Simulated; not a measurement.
# Molecular dynamics of BF₃H₂

The input (input.yaml):

```yaml
crystal:
  periodic: [false, false, false]
  atoms:
    - { symbol: B, position_ang: [0.014216, -0.274396, 0.002959] }
    - { symbol: F, position_ang: [0.018762, 0.12258, 1.557295] }
    - { symbol: F, position_ang: [1.149434, 0.109636, -0.55838] }
    - { symbol: F, position_ang: [-1.143987, 0.062702, -0.542333] }
    - { symbol: H, position_ang: [0.038566, -1.562136, 0.377703] }
    - { symbol: H, position_ang: [0.034407, -0.984285, 1.296956] }
basis:
  gaussian: { orbitals: def2-SVP }
hamiltonian:
  xc: pbe0
md:
  timestep: 0.5
  n_steps: 200
  ensemble: nve
  temperature: 100.0
  initial_velocities: maxwell_boltzmann
  seed: 5151
```

Command:

```bash
$ dft run input.yaml --threads 1 --pin off --max-ram 2048MiB --backend cpu --events-out ev --progress --plain --runs-dir out
```

It starts at the highest image of a converged band. Of that band: Neighbouring images differ by up to 1.4 eV, so the band resolves the path poorly. A vibrational analysis at the climbing image gives one clearly imaginary mode, 1169i cm⁻¹: a first-order saddle point.

Output, in part (one step line in 3, the closing report, with atoms numbered from 0):

```
md step     0: t =     0.00 fs  T =   100.0 K  F+E_penalty+E_count = -8846.12265647 eV  E_kin = 0.051704 eV  conserved = -8846.07095247 eV  (24 SCF iters)
md step     3: t =     1.50 fs  T =    88.3 K  F+E_penalty+E_count = -8846.11657070 eV  E_kin = 0.045671 eV  conserved = -8846.07089925 eV  (29 SCF iters)
md step     6: t =     3.00 fs  T =    69.2 K  F+E_penalty+E_count = -8846.10652611 eV  E_kin = 0.035764 eV  conserved = -8846.07076258 eV  (30 SCF iters)
md step     9: t =     4.50 fs  T =    76.8 K  F+E_penalty+E_count = -8846.11044437 eV  E_kin = 0.039732 eV  conserved = -8846.07071253 eV  (30 SCF iters)
md step    12: t =     6.00 fs  T =   125.4 K  F+E_penalty+E_count = -8846.13557856 eV  E_kin = 0.064826 eV  conserved = -8846.07075242 eV  (30 SCF iters)
md step    15: t =     7.50 fs  T =   208.7 K  F+E_penalty+E_count = -8846.17856254 eV  E_kin = 0.107881 eV  conserved = -8846.07068158 eV  (30 SCF iters)
md step    18: t =     9.00 fs  T =   346.9 K  F+E_penalty+E_count = -8846.24979204 eV  E_kin = 0.179348 eV  conserved = -8846.07044446 eV  (30 SCF iters)
md step    21: t =    10.50 fs  T =   598.3 K  F+E_penalty+E_count = -8846.37971389 eV  E_kin = 0.309334 eV  conserved = -8846.07038031 eV  (29 SCF iters)
md step    24: t =    12.00 fs  T =   977.9 K  F+E_penalty+E_count = -8846.57655763 eV  E_kin = 0.505589 eV  conserved = -8846.07096848 eV  (28 SCF iters)
md step    27: t =    13.50 fs  T =  1405.2 K  F+E_penalty+E_count = -8846.79724476 eV  E_kin = 0.726539 eV  conserved = -8846.07070626 eV  (28 SCF iters)
md step    30: t =    15.00 fs  T =  1972.3 K  F+E_penalty+E_count = -8847.09088853 eV  E_kin = 1.019745 eV  conserved = -8846.07114355 eV  (28 SCF iters)
md step    33: t =    16.50 fs  T =  2562.1 K  F+E_penalty+E_count = -8847.39711671 eV  E_kin = 1.324716 eV  conserved = -8846.07240048 eV  (28 SCF iters)
md step    36: t =    18.00 fs  T =  2914.9 K  F+E_penalty+E_count = -8847.57886981 eV  E_kin = 1.507103 eV  conserved = -8846.07176647 eV  (28 SCF iters)
md step    39: t =    19.50 fs  T =  3122.9 K  F+E_penalty+E_count = -8847.68729923 eV  E_kin = 1.614647 eV  conserved = -8846.07265219 eV  (28 SCF iters)
md step    42: t =    21.00 fs  T =  3052.3 K  F+E_penalty+E_count = -8847.65017380 eV  E_kin = 1.578175 eV  conserved = -8846.07199850 eV  (29 SCF iters)
md step    45: t =    22.50 fs  T =  2917.1 K  F+E_penalty+E_count = -8847.57861844 eV  E_kin = 1.508271 eV  conserved = -8846.07034767 eV  (29 SCF iters)
md step    48: t =    24.00 fs  T =  3044.7 K  F+E_penalty+E_count = -8847.64563270 eV  E_kin = 1.574229 eV  conserved = -8846.07140328 eV  (29 SCF iters)
md step    51: t =    25.50 fs  T =  3267.2 K  F+E_penalty+E_count = -8847.76066053 eV  E_kin = 1.689286 eV  conserved = -8846.07137492 eV  (29 SCF iters)
md step    54: t =    27.00 fs  T =  3508.1 K  F+E_penalty+E_count = -8847.88672849 eV  E_kin = 1.813816 eV  conserved = -8846.07291236 eV  (28 SCF iters)
md step    57: t =    28.50 fs  T =  3408.0 K  F+E_penalty+E_count = -8847.83495148 eV  E_kin = 1.762096 eV  conserved = -8846.07285566 eV  (29 SCF iters)
md step    60: t =    30.00 fs  T =  2990.5 K  F+E_penalty+E_count = -8847.61731444 eV  E_kin = 1.546206 eV  conserved = -8846.07110864 eV  (29 SCF iters)
md step    63: t =    31.50 fs  T =  2570.8 K  F+E_penalty+E_count = -8847.40081093 eV  E_kin = 1.329210 eV  conserved = -8846.07160064 eV  (29 SCF iters)
md step    66: t =    33.00 fs  T =  2156.6 K  F+E_penalty+E_count = -8847.18510223 eV  E_kin = 1.115054 eV  conserved = -8846.07004831 eV  (29 SCF iters)
md step    69: t =    34.50 fs  T =  2048.3 K  F+E_penalty+E_count = -8847.12970897 eV  E_kin = 1.059051 eV  conserved = -8846.07065765 eV  (25 SCF iters)
md step    72: t =    36.00 fs  T =  2130.5 K  F+E_penalty+E_count = -8847.17288232 eV  E_kin = 1.101563 eV  conserved = -8846.07131971 eV  (29 SCF iters)
md step    75: t =    37.50 fs  T =  2290.3 K  F+E_penalty+E_count = -8847.25470224 eV  E_kin = 1.184152 eV  conserved = -8846.07054984 eV  (30 SCF iters)
md step    78: t =    39.00 fs  T =  2578.1 K  F+E_penalty+E_count = -8847.40529234 eV  E_kin = 1.333000 eV  conserved = -8846.07229282 eV  (28 SCF iters)
md step    81: t =    40.50 fs  T =  2698.6 K  F+E_penalty+E_count = -8847.46664539 eV  E_kin = 1.395275 eV  conserved = -8846.07137026 eV  (28 SCF iters)
md step    84: t =    42.00 fs  T =  2789.1 K  F+E_penalty+E_count = -8847.51379251 eV  E_kin = 1.442067 eV  conserved = -8846.07172591 eV  (29 SCF iters)
md step    87: t =    43.50 fs  T =  2801.3 K  F+E_penalty+E_count = -8847.52014942 eV  E_kin = 1.448361 eV  conserved = -8846.07178891 eV  (25 SCF iters)
md step    90: t =    45.00 fs  T =  2800.0 K  F+E_penalty+E_count = -8847.51768581 eV  E_kin = 1.447715 eV  conserved = -8846.06997101 eV  (29 SCF iters)
md step    93: t =    46.50 fs  T =  3077.2 K  F+E_penalty+E_count = -8847.66282141 eV  E_kin = 1.591051 eV  conserved = -8846.07176996 eV  (29 SCF iters)
md step    96: t =    48.00 fs  T =  3342.3 K  F+E_penalty+E_count = -8847.79963762 eV  E_kin = 1.728099 eV  conserved = -8846.07153860 eV  (28 SCF iters)
md step    99: t =    49.50 fs  T =  3553.6 K  F+E_penalty+E_count = -8847.90971433 eV  E_kin = 1.837373 eV  conserved = -8846.07234098 eV  (28 SCF iters)
md step   102: t =    51.00 fs  T =  3513.3 K  F+E_penalty+E_count = -8847.88948477 eV  E_kin = 1.816529 eV  conserved = -8846.07295567 eV  (28 SCF iters)
md step   105: t =    52.50 fs  T =  3139.4 K  F+E_penalty+E_count = -8847.69413657 eV  E_kin = 1.623171 eV  conserved = -8846.07096595 eV  (24 SCF iters)
md step   108: t =    54.00 fs  T =  2757.6 K  F+E_penalty+E_count = -8847.49772026 eV  E_kin = 1.425795 eV  conserved = -8846.07192553 eV  (28 SCF iters)
md step   111: t =    55.50 fs  T =  2303.7 K  F+E_penalty+E_count = -8847.26157529 eV  E_kin = 1.191123 eV  conserved = -8846.07045218 eV  (29 SCF iters)
md step   114: t =    57.00 fs  T =  2052.2 K  F+E_penalty+E_count = -8847.13147296 eV  E_kin = 1.061081 eV  conserved = -8846.07039163 eV  (30 SCF iters)
md step   117: t =    58.50 fs  T =  2029.9 K  F+E_penalty+E_count = -8847.12086930 eV  E_kin = 1.049531 eV  conserved = -8846.07133872 eV  (29 SCF iters)
md step   120: t =    60.00 fs  T =  2095.3 K  F+E_penalty+E_count = -8847.15338714 eV  E_kin = 1.083355 eV  conserved = -8846.07003202 eV  (29 SCF iters)
md step   123: t =    61.50 fs  T =  2397.5 K  F+E_penalty+E_count = -8847.31155554 eV  E_kin = 1.239616 eV  conserved = -8846.07193926 eV  (29 SCF iters)
md step   126: t =    63.00 fs  T =  2627.5 K  F+E_penalty+E_count = -8847.43001906 eV  E_kin = 1.358526 eV  conserved = -8846.07149300 eV  (28 SCF iters)
md step   129: t =    64.50 fs  T =  2801.5 K  F+E_penalty+E_count = -8847.52040576 eV  E_kin = 1.448478 eV  conserved = -8846.07192769 eV  (28 SCF iters)
md step   132: t =    66.00 fs  T =  2831.7 K  F+E_penalty+E_count = -8847.53692587 eV  E_kin = 1.464082 eV  conserved = -8846.07284384 eV  (29 SCF iters)
md step   135: t =    67.50 fs  T =  2627.9 K  F+E_penalty+E_count = -8847.42904227 eV  E_kin = 1.358741 eV  conserved = -8846.07030131 eV  (29 SCF iters)
md step   138: t =    69.00 fs  T =  2667.7 K  F+E_penalty+E_count = -8847.45028042 eV  E_kin = 1.379295 eV  conserved = -8846.07098496 eV  (28 SCF iters)
md step   141: t =    70.50 fs  T =  2936.0 K  F+E_penalty+E_count = -8847.58895255 eV  E_kin = 1.518027 eV  conserved = -8846.07092506 eV  (28 SCF iters)
md step   144: t =    72.00 fs  T =  3360.9 K  F+E_penalty+E_count = -8847.80982208 eV  E_kin = 1.737705 eV  conserved = -8846.07211673 eV  (29 SCF iters)
md step   147: t =    73.50 fs  T =  3628.6 K  F+E_penalty+E_count = -8847.94971581 eV  E_kin = 1.876116 eV  conserved = -8846.07360000 eV  (28 SCF iters)
md step   150: t =    75.00 fs  T =  3436.0 K  F+E_penalty+E_count = -8847.84799291 eV  E_kin = 1.776528 eV  conserved = -8846.07146466 eV  (29 SCF iters)
md step   153: t =    76.50 fs  T =  3123.5 K  F+E_penalty+E_count = -8847.68697312 eV  E_kin = 1.614953 eV  conserved = -8846.07201976 eV  (29 SCF iters)
md step   156: t =    78.00 fs  T =  2707.8 K  F+E_penalty+E_count = -8847.47084876 eV  E_kin = 1.400016 eV  conserved = -8846.07083270 eV  (29 SCF iters)
md step   159: t =    79.50 fs  T =  2411.7 K  F+E_penalty+E_count = -8847.31732106 eV  E_kin = 1.246929 eV  conserved = -8846.07039204 eV  (29 SCF iters)
md step   162: t =    81.00 fs  T =  2332.8 K  F+E_penalty+E_count = -8847.27784759 eV  E_kin = 1.206159 eV  conserved = -8846.07168888 eV  (28 SCF iters)
md step   165: t =    82.50 fs  T =  2250.6 K  F+E_penalty+E_count = -8847.23406467 eV  E_kin = 1.163659 eV  conserved = -8846.07040531 eV  (29 SCF iters)
md step   168: t =    84.00 fs  T =  2328.8 K  F+E_penalty+E_count = -8847.27581320 eV  E_kin = 1.204065 eV  conserved = -8846.07174827 eV  (29 SCF iters)
md step   171: t =    85.50 fs  T =  2371.4 K  F+E_penalty+E_count = -8847.29743173 eV  E_kin = 1.226090 eV  conserved = -8846.07134216 eV  (29 SCF iters)
md step   174: t =    87.00 fs  T =  2411.3 K  F+E_penalty+E_count = -8847.31767463 eV  E_kin = 1.246728 eV  conserved = -8846.07094630 eV  (28 SCF iters)
md step   177: t =    88.50 fs  T =  2524.3 K  F+E_penalty+E_count = -8847.37727669 eV  E_kin = 1.305152 eV  conserved = -8846.07212444 eV  (29 SCF iters)
md step   180: t =    90.00 fs  T =  2527.0 K  F+E_penalty+E_count = -8847.37708550 eV  E_kin = 1.306558 eV  conserved = -8846.07052756 eV  (29 SCF iters)
md step   183: t =    91.50 fs  T =  2689.6 K  F+E_penalty+E_count = -8847.46188316 eV  E_kin = 1.390638 eV  conserved = -8846.07124472 eV  (28 SCF iters)
md step   186: t =    93.00 fs  T =  2949.9 K  F+E_penalty+E_count = -8847.59631926 eV  E_kin = 1.525203 eV  conserved = -8846.07111650 eV  (29 SCF iters)
md step   189: t =    94.50 fs  T =  3281.8 K  F+E_penalty+E_count = -8847.76805977 eV  E_kin = 1.696818 eV  conserved = -8846.07124178 eV  (29 SCF iters)
md step   192: t =    96.00 fs  T =  3615.1 K  F+E_penalty+E_count = -8847.94227927 eV  E_kin = 1.869160 eV  conserved = -8846.07311923 eV  (23 SCF iters)
md step   195: t =    97.50 fs  T =  3572.1 K  F+E_penalty+E_count = -8847.91887664 eV  E_kin = 1.846901 eV  conserved = -8846.07197521 eV  (28 SCF iters)
md step   198: t =    99.00 fs  T =  3317.9 K  F+E_penalty+E_count = -8847.78767960 eV  E_kin = 1.715470 eV  conserved = -8846.07220937 eV  (29 SCF iters)
md step   200: t =   100.00 fs  T =  3053.9 K  F+E_penalty+E_count = -8847.65105199 eV  E_kin = 1.579000 eV  conserved = -8846.07205193 eV  (24 SCF iters)
Total energy: -8847.65108074 eV, -325.1451800640 hartree
Atom 0 at     0.011406     0.141633     0.204525 Å, force    -0.205246     3.472392     3.510384 eV/Å
Atom 1 at    -0.000796     0.776834     1.436539 Å, force     0.023805    -1.687301    -1.823239 eV/Å
Atom 2 at     1.115168     0.077476    -0.414012 Å, force     2.103049    -0.831906    -0.903639 eV/Å
Atom 3 at    -1.095100    -0.002457    -0.400832 Å, force    -1.921599    -0.953219    -0.783480 eV/Å
Atom 4 at     0.177630    -9.024114    -1.536551 Å, force    -0.084527     0.288993    -0.279306 eV/Å
Atom 5 at     0.018551    -8.480791    -2.062414 Å, force     0.084519    -0.288959     0.279280 eV/Å
Dipole moment:     0.006653    -0.167995    -0.071687 e Å
```

The run went to its last step. The conserved energy stayed within 0.45 meV per atom of its start (net change -0.18 meV per atom), so the integration is sound. The kinetic energy rose, since the run started high on the potential surface and went downhill. It ends in pieces (BF3 + H2), so much of that is their flight and rotation, not heat. A run of 0.1 ps of so small a system gives no equilibrium averages. The orbitals stay closed-shell, which can raise the energy where a bond breaks towards radicals; this wasn't checked here.

Between its relaxed ends the band would form B1–H5, F2–H6 and break B1–F2, H5–H6. These pairs go: B1–H5 1.34 → 9.33 Å, F2–H6 1.14 → 9.90 Å, B1–F2 1.60 → 1.39 Å, H5–H6 1.09 → 0.77 Å. In the last frame they stand as before the step (other bonds may differ from the relaxed reactants and products). It ends as BF3 + H2. Pairs count as bonded within 1.25 times the sum of covalent radii (0.12 Å more for H–H).

Last frame:

```xyz
6
Properties=species:S:1:pos:R:3
B 0.011 0.142 0.204
F -0.001 0.777 1.437
F 1.115 0.077 -0.414
F -1.095 -0.003 -0.401
H 0.178 -9.024 -1.537
H 0.019 -8.481 -2.062
```

Run time: 4.2 min on 1 thread of Arm Neoverse V2, on a shared host, peak memory 0.11 GiB.
